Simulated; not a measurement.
Computed with an electronic-structure code on PBE0-D4/def2-TZVP structures; ΔE is electronic, products minus reactants. CCSD(T)/CBS is the MP2 limit (def2-TZVPP, def2-QZVPP) plus CCSD(T) − MP2 in def2-TZVPP, frozen cores. This one scheme is used for every species. DFT in def2-TZVPP. For Ge outer-core shells are correlated without core-valence functions, which leaves a few kJ/mol of doubt a bond. Scalar relativity is left out up to krypton. One conformer a species, not always the lowest.

Reaction (substitution at a C–Si bond): `C[SiH](F)F` + `N[BH][GeH3]` → `CN[BH][GeH3]` + `F[SiH2]F`

| level | ΔE (kJ/mol) |
| --- | --- |
| PBE | 89.0 |
| CCSD/def2-TZVPP | 86.7 |
| CCSD(T)/def2-TZVPP | 85.9 |
| CCSD/CBS(def2) | 88.7 |

**Question.** What does CCSD(T)/CBS give? (Best estimate.)

**Answer.** Computed: +87.9 kJ/mol. The listed levels differ from it by 1.1, -1.2, -2.0, 0.8 kJ/mol.

Largest T1 diagnostic among the species: 0.013.

CCSD(T)/CBS has its own doubt, a few kJ/mol and more with outer-core shells, so smaller differences from it don't rank the levels.

Wall-clock times of runs on species here (5 to 12 atoms): PBE0-D4/def2-TZVPP single point (4 runs), 0.6 to 4.2 s each; PBE0-D4/def2-TZVP vibrational analysis (3 runs), 4.1 s to 2.1 min each. They ran on 2 to 4 threads of various AMD EPYC, Arm Neoverse and Intel Xeon processors. The hosts were shared, and the program was a development build.
